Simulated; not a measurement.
CH2BN2, SMILES `[C-]#[N+][B-]N` (lower singlet) (charge -1, multiplicity 1). This singlet lies 1.23 eV below the relaxed triplet at the level frozen-core SC-NEVPT2@CASSCF(2e,2o)/aug-cc-pVTZ.

Cartesian coordinates (Å):
```xyz
6

C      2.3917     0.1758    -0.5949
N      1.3535    -0.0865    -0.1175
B      0.1164    -0.4922     0.5961
N     -0.9969     0.0068    -0.1288
H     -0.9288     0.5499    -0.9886
H     -1.9360    -0.1538     0.1789
```
Charge -1, spin multiplicity 1.

### Question
Give the natural occupations of the active orbitals, the CASSCF energy and the corrected energy for frozen-core SC-NEVPT2@CASSCF(2e,2o)/aug-cc-pVTZ // PBE0-D3(BJ)/def2-TZVPD.

### Answer

```yaml
natural_occupations: 1.95, 0.05
CASSCF energy: -172.6765 Ha
corrected_energy: -173.3112 Ha
```
